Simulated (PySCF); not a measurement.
In(Cl)2(OH)(NH3) (Cl2H4InNO), SMILES N.[OH][In]([Cl])[Cl] (of its parts, which are bonded in the computed structure), neutral, multiplicity 1.

Coordinates come from a PBE-D3(BJ)/def2-SVP optimisation. The structure was generated by enumeration; whether it is a known compound was not checked. The def2 effective core potentials stand for the cores of In; spin–orbit coupling is left out. Other conformers were not sampled.

Method: PBE-D3(BJ)/def2-SVP in PySCF.

Frequencies are harmonic and unscaled.

```
mode  ν (cm⁻¹)  IR (km/mol)    moving atoms (share of kinetic energy)
----  --------  -----------  ----------------------------------------
1           56          0.1                   N 46 %, H 24 %, Cl 24 %
2           57          5.3  N 37 %, H 22 %, Cl 17 %, O 13 %, In 10 %
3           90          6.2                          Cl 79 %, In 18 %
4          107          5.6          H 48 %, O 29 %, Cl 13 %, In 10 %
5          120         29.6                  O 39 %, In 28 %, Cl 22 %
6          144        105.4                            H 48 %, O 45 %
7          160          2.1                                   H 100 %
8          328         14.3                          Cl 87 %, In 10 %
9          339          5.1                   N 70 %, H 17 %, In 12 %
10         357         58.4                          Cl 71 %, In 29 %
11         564         25.3                    O 76 %, H 12 %, In 9 %
12         564         37.7                            H 84 %, N 15 %
13         580         65.4                    H 71 %, N 13 %, O 10 %
14         803         72.6                                    H 93 %
15        1102        164.1                            H 82 %, N 18 %
16        1565         22.7                                    H 95 %
17        1571         21.5                                    H 95 %
18        3382         20.1                                    H 98 %
19        3512         54.2                             H 92 %, N 8 %
20        3524         48.7                             H 92 %, N 8 %
21        3728         43.7                                    H 94 %
```
